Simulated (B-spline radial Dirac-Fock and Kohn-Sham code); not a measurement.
Z = 104 (rutherfordium), transition energy 388 keV. Method: a Dirac-Hartree-Slater potential of the neutral atom with a Latter tail (no hole, which puts coefficients of high multipoles low close above an edge), finite nucleus with surface currents. Computed with a radial finite-basis atomic code. Subshells that would emit electrons below 1 keV are left out.

**Question.** A pure transition shows α(K) = 2.40, L1/L2 = 5.16 and L1/L3 = 16.8. What is its multipolarity?
A. E3
B. M4
C. M3
D. M2
E. M1
F. E2
G. E1
H. E4

**Answer.** D. For comparison, α(K), L1/L2, L1/L3 are E1 0.0244, 2.79, 6.58; E2 0.0648, 0.357, 1.56; E3 0.156, 0.232, 1.48; E4 0.335, 0.191, 1.40; M1 1.13, 5.78, 362; M3 4.05, 3.92, 3.38; M4 6.86, 3.14, 1.40.
